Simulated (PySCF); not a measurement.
# Removing the step error of a finite difference

System: OSr, singlet, geometry from GFN2-xTB (such geometries of metal compounds can be far from the true shape) (core potentials on Sr). Level: PySCF with PBE/def2-SVP, polarisability. Sums are taken with unrounded values, so a last digit can differ.

Second differences of the energy in a field along z gave a polarisability along z of 107.699 bohr³ at step 0.005 and 108.338 bohr³ at step 0.02 (atomic units).

### Question
Extrapolate to zero step.

### Answer
The leading error of a symmetric difference goes as h², so A(h) = A0 + c h². Then c = (108.338 - (107.699))/(0.02² - 0.005²) = 1700 (atomic units) and A0 = 107.699 - c × 0.005² = 107.657 bohr³. The analytic value from the same program and level is 107.691 bohr³: the smaller step missed it by 0.008, the extrapolation by -0.034. Here the extrapolation doesn't help: orders beyond h², or the noise of grid and SCF, matter at these steps.
